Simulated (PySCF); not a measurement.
# How the electrostatic solvation energy scales with the dielectric constant

System: C2H10AlNO (SMILES CNC.[OH][AlH2]), singlet, geometry from GFN2-xTB (such geometries of metal compounds can be far from the true shape). Level: B3LYP/6-31G run with PySCF. Sums are taken with unrounded values, so a last digit can differ.

IEF-PCM at a fixed geometry gives E(solvent) - E(gas) = -11.70 kcal/mol in water (ε = 78.3553). Other solvents: acetonitrile (ε = 35.688), tetrahydrofuran (ε = 7.4257), chloroform (ε = 4.7113).

Problem. Estimate the other solvents by scaling with f(ε) = (ε - 1)/(2ε + 1) (Onsager, for a dipole).

Solution. f = 0.4905 for water; each estimate is -11.70 × f(ε)/0.4905.
| solvent | f(ε) | estimate (kcal/mol) | IEF-PCM run (kcal/mol) |
|---|---|---|---|
| acetonitrile | 0.4793 | -11.43 | -11.42 |
| tetrahydrofuran | 0.4054 | -9.67 | -9.60 |
| chloroform | 0.3561 | -8.49 | -8.40 |
The scaling leaves out higher multipoles, the cavity's shape and the solute's polarisation. Cavity and dispersion terms are in neither column.
